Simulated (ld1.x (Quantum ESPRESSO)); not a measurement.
# Configuration tests for Po (Z = 84) (TM)

```
Element                 : Po
Generator               : ld1.x (Quantum ESPRESSO) 7.5
Type                    : norm-conserving Troullier–Martins (Kleinman–Bylander form)
Functional              : PW91
Relativity              : fully relativistic
Frozen core             : [Kr] 4d10 4f14 5s2
Valence charge          : 22
Reference configuration : 5p6 5d10 6s2 6p4
Partial waves           : 6s (bound): rc 1.75 bohr; 5p (bound): rc 1.40 bohr; 5d (bound): rc 1.50 bohr
Local potential         : all-electron potential smoothed inside 1.35 bohr (lloc = -1)
Core correction         : a·sin(br)/r model core, default radius (core density twice the valence density)
```

Open shells are filled in proportion to 2j + 1 (rel_dist='average').

Occupied shells without a wave of their own: 6p. They enter only through the test configuration that unscreens the potential, and ld1.x also counts them in the model core charge.

Energies are relative to the spin-unpolarised reference configuration 5p6 5d10 6s2 6p4; without spin polarisation the order of configurations can differ from experiment.

ld1.x takes every shell without a wave as core, so the model core holds the 6p electrons as well and exchange and correlation see them twice. This cancels in the reference configuration, but the file is broken for other ones, and its errors say nothing about a proper core correction.

```csv
valence configuration,charge,ΔE all-electron (eV),error AE − PS (meV)
5p6 5d10 6s2 6p3,+1,9.447,-75
5p6 5d10 6s2 6p2,+2,26.721,-364
5p6 5d10 6s2 6p1,+3,52.559,-908
5p5 5d10 6s2 6p4,+1,115.621,-118
5p6 5d9 6s2 6p5,0,28.940,-34
5p6 5d10 6s1 6p4,+1,21.334,-56
5p6 5d10 6s2 6p4.3,-0.3,-1.453,-13
```

Levels in the configuration 5p5 5d10 6s2 6p4:

```json
{"level": "5p j=1/2", "all-electron (eV)": "-142.154", "pseudo (eV)": "-142.432"}
{"level": "5p j=3/2", "all-electron (eV)": "-114.428", "pseudo (eV)": "-114.629"}
{"level": "5d j=3/2", "all-electron (eV)": "-49.558", "pseudo (eV)": "-49.621"}
{"level": "5d j=5/2", "all-electron (eV)": "-45.895", "pseudo (eV)": "-45.948"}
{"level": "6s j=1/2", "all-electron (eV)": "-27.317", "pseudo (eV)": "-27.194"}
{"level": "6p j=1/2", "all-electron (eV)": "-16.766", "pseudo (eV)": "-16.460"}
{"level": "6p j=3/2", "all-electron (eV)": "-13.541", "pseudo (eV)": "-13.840"}
```

Note: ghost state, extra bound levels that the all-electron valence spectrum of the same l lacks: s at -209.0 eV. A true bound ghost makes a file unfit for plane-wave use. The potential misses its own reference levels by up to 0.3 eV.

The calculation behind this took 3.6 s of wall time on one thread (processor not recorded).
